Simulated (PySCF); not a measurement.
A side-by-side comparison of computed properties.

First species: CH11NSi3.
SMILES: `C[SiH2]N[SiH2][SiH3]`

Second species: C5H9ClSSi.
Numbering: `[CH2:1]=[CH:2]/[C:3]([CH3:4])=[C:5](\[Cl:6])[S:7][SiH3:8]` (hydrogens: H9, H10 on C1; H11 on C2; H12, H13, H14 on C4; H15, H16, H17 on Si8)

Geometry (GFN2-xTB, Å), atoms numbered from 1 in this order:
```xyz
17
C5H9ClSSi angstrom
C     -2.8736   -0.9421    1.0645
C     -1.5489   -0.9871    0.9435
C     -0.7372   -0.0055    0.2502
C     -1.4317    1.1602   -0.3888
C      0.6020   -0.1238    0.1750
Cl     1.4401   -1.4565    0.9088
S      1.6378    1.0264   -0.6591
Si     3.6277    0.2411   -0.3026
H     -3.4060   -1.7134    1.5939
H     -3.4730   -0.1521    0.6477
H     -1.0158   -1.8150    1.3898
H     -2.1433    0.8058   -1.1320
H     -0.7170    1.8170   -0.8736
H     -1.9739    1.7267    0.3661
H      3.8678    0.2427    1.1321
H      3.7283   -1.0650   -0.9352
H      4.4098    1.2527   -0.9970
```

Levels: CAM-B3LYP/def2-SVPD for dipole moment, HOMO energy, LUMO energy, HOMO–LUMO gap, static isotropic polarisability and electronic spatial extent ⟨r²⟩ about the centre of nuclear charge; TDDFT CAM-B3LYP/def2-SVPD for lowest singlet excitation; TDA CAM-B3LYP/def2-SVPD for lowest triplet excitation (Tamm–Dancoff); GFN2-xTB for rotational constant A and rotational constant C. Geometries: GFN2-xTB. Each species is one conformer at its optimised geometry, gas phase, non-relativistic unless stated. Electronic properties by PySCF.

The conformers computed, where there is a choice (atom-mapped SMILES and torsion angles):
- `[CH3:1][SiH2:2][NH:3][SiH2:4][SiH3:5]`: C1–Si2–N3–Si4 -8°, Si2–N3–Si4–Si5 62°
- `[CH2:1]=[CH:2]/[C:3]([CH3:4])=[C:5](\[Cl:6])[S:7][SiH3:8]`: C1–C2–C3–C4 0°, C3–C5–S7–Si8 178°

| property | column X | column Y |
| --- | --- | --- |
| dipole moment | 0.14 D | 0.43 D |
| HOMO energy | -7.30 eV | -8.41 eV |
| LUMO energy | -0.09 eV | 0.58 eV |
| HOMO–LUMO gap | 7.21 eV | 8.99 eV |
| lowest singlet excitation | 4.84 eV | 5.69 eV |
| lowest triplet excitation (Tamm–Dancoff) | 2.84 eV | 5.30 eV |
| static isotropic polarisability | 132.8 au | 100.9 au |
| electronic spatial extent ⟨r²⟩ about the centre of nuclear charge | 1974 bohr² | 1164 bohr² |
| rotational constant A | 2.375 GHz | 3.344 GHz |
| rotational constant C | 0.560 GHz | 1.093 GHz |

(1) Which column belongs to which species?

(2) How does each property change from the first species to the second?

## Answers

(1) Column X is the second species and column Y the first. The first has 16 atoms and 66 electrons, the second 17 and 86.

(2) dipole moment -0.29 D; HOMO energy +1.11 eV; LUMO energy -0.67 eV; HOMO–LUMO gap -1.78 eV; lowest singlet excitation -0.85 eV; lowest triplet excitation (Tamm–Dancoff) -2.46 eV; static isotropic polarisability +31.9 au; electronic spatial extent ⟨r²⟩ about the centre of nuclear charge +810 bohr²; rotational constant A -0.969 GHz; rotational constant C -0.533 GHz.

On the first: S1 lies 3.30 eV below the HOMO–LUMO gap; its leading configuration is HOMO→LUMO, weight 0.95. In wavenumbers S1 is 45900 cm⁻¹ (1 eV = 8065.54 cm⁻¹).

On the second: The 8 singlets span 4.84 to 6.69 eV, and their oscillator strengths add up to 0.83. The vertical singlet–triplet gap S1 − T1 is 2.00 eV (TDDFT singlet less Tamm–Dancoff triplet; S1: HOMO→LUMO, weight 0.70; T1: HOMO→LUMO, weight 0.89).

Of two timed runs behind this (TDDFT CAM-B3LYP/def2-SVPD; inputs of 16 to 17 atoms), the shorter took 41 s of wall time and the longer 2.5 min, on one thread of Arm Neoverse N1 or Arm Neoverse V2. The hosts were shared with other jobs, which can slow a run.
